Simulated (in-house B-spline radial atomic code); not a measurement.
## Binding energies in Fm9+

NIST's tabulated ground configuration is [Rn] 5f5; each binding energy is the energy of the ion with one electron taken from that subshell, relaxed, less that of the parent. Method: Dirac-Hartree-Fock, average of configuration, Fermi nucleus of rms radius 5.88517 fm. Calculated with a radial B-spline atomic code at the basis-set limit. Energies include first-order Breit, QED and recoil terms.

```
subshell  X-ray name  binding energy (eV)  -ε (eV)  relaxation (eV)
      2s          L1              27759.4  27967.7             63.7
   2p3/2          L3              21041.6  21181.1             62.3
      3s          M1               7392.9   7459.1             34.9
   3p1/2          M2                 6963   7030.7             36.7
   3d3/2          M4               4932.2   4979.9             36.4
   3d5/2          M5                 4672   4714.8             35.0
      4s          N1               2135.2   2158.4             15.2
   4p1/2          N2               1935.7   1958.7             15.5
   4p3/2          N3               1560.2   1576.8             13.2
   4d3/2          N4               1247.3   1262.9             13.7
   4d5/2          N5               1180.6   1194.7             13.1
      5s          O1                628.7    635.9              5.2
   5p1/2          O2                543.7    550.4              5.0
   5p3/2          O3                445.8    450.4              4.0
   5d3/2          O4                317.1    320.8              3.5
   5d5/2          O5                  302    305.2              3.2
      6s          P1                  209    210.3              0.8
   6p1/2          P2                176.4    177.6              0.8
      5f           -                159.9    161.8              2.1
   6p3/2          P3                152.7    153.3              0.5
```

Relaxation = -ε minus the binding energy without Breit, QED and recoil terms.

Emission lines follow as differences of binding energies, with λ = 12398.42 eV·Å / E:

| line | holes | energy (eV) | wavelength (Å) |
| --- | --- | --- | --- |
| L3-M5 | 2p3/2 → 3d5/2 | 16369.6 | 0.75741 |
| L3-M1 | 2p3/2 → 3s | 13648.7 | 0.9084 |

Question: What does it cost to remove both a 4p3/2 and a 5d5/2 electron?

Answer: 1892.4 eV, which is 30.27 eV more than the two single binding energies together.

Question: What does it cost to remove both a 3s and a 5f electron?

Answer: 7580.6 eV, which is 27.73 eV more than the two single binding energies together.

Question: What does it cost to remove both a 4d3/2 and a 5p1/2 electron?

Answer: 1825.9 eV, which is 34.96 eV more than the two single binding energies together.

Cost: 39 timed runs behind this needed 1.5 to 1.9 s of wall time each (median 1.6 s), on one thread (processor not recorded).
